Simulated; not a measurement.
Rh V, 41 electrons, occupied as [Kr] 4d4.5 4f0.5 (fractional occupations, a model configuration). Calculated with a radial shooting solver on a logarithmic mesh with Libxc functionals: scalar-relativistic Kohn-Sham, LDA (Slater exchange, Perdew-Wang correlation), spin-polarised, spherical densities, point nucleus; open shells are filled with parallel spins first (spin-orbit coupling, left out, can overturn this in heavy ions).

Local quantities along the radius. ELF = 1/(1 + alpha^2) is the electron localisation function; alpha = (tau - tau_W)/tau_unif compares the Pauli kinetic energy density with that of the uniform gas (summed over spins); -r V(r) is the screened charge that the Kohn-Sham potential of spin up presents (atomic units). tau is taken from the large components.

| r (bohr) | ELF | alpha | -r V(r) |
|---|---|---|---|
| 0.001487 | 1.000 | 0.02226 | 44.69 |
| 0.001983 | 0.999 | 0.02276 | 44.58 |
| 0.002645 | 0.999 | 0.02400 | 44.44 |
| 0.003556 | 0.999 | 0.02637 | 44.24 |
| 0.004743 | 0.999 | 0.03026 | 43.98 |
| 0.006326 | 0.999 | 0.03679 | 43.64 |
| 0.008437 | 0.998 | 0.04807 | 43.20 |
| 0.01125 | 0.995 | 0.06890 | 42.61 |
| 0.01501 | 0.988 | 0.1109 | 41.86 |
| 0.02018 | 0.958 | 0.2092 | 40.88 |
| 0.02691 | 0.835 | 0.4444 | 39.68 |
| 0.0359 | 0.519 | 0.9619 | 38.20 |
| 0.04788 | 0.314 | 1.478 | 36.40 |
| 0.06386 | 0.435 | 1.140 | 34.26 |
| 0.08517 | 0.699 | 0.6561 | 31.75 |
| 0.1145 | 0.751 | 0.5758 | 28.82 |
| 0.1527 | 0.483 | 1.035 | 25.66 |
| 0.2037 | 0.303 | 1.516 | 22.28 |
| 0.2717 | 0.610 | 0.7991 | 18.81 |
| 0.3624 | 0.776 | 0.5379 | 15.48 |
| 0.4833 | 0.547 | 0.9094 | 12.57 |
| 0.6446 | 0.192 | 2.051 | 10.11 |
| 0.8667 | 0.645 | 0.7414 | 8.073 |
| 1.156 | 0.777 | 0.5360 | 6.535 |
| 1.542 | 0.550 | 0.9048 | 5.541 |
| 2.056 | 0.153 | 2.356 | 4.961 |
| 2.743 | 0.017 | 7.702 | 4.622 |
| 3.658 | 0.004 | 14.98 | 4.451 |
| 4.918 | 0.001 | 29.83 | 4.314 |
| 6.559 | 0.000 | 114.3 | 4.169 |

On this mesh the ELF has minima near r = 0.048, 0.20, 0.64 bohr, which separate the shells, and maxima near 0.0013 (1.00), 0.098 (0.76), 0.36 (0.78), 1.2 (0.78).

Run time: the run behind this took 0.19 s of wall time on one thread of Arm Neoverse V2. The host was shared with other jobs.
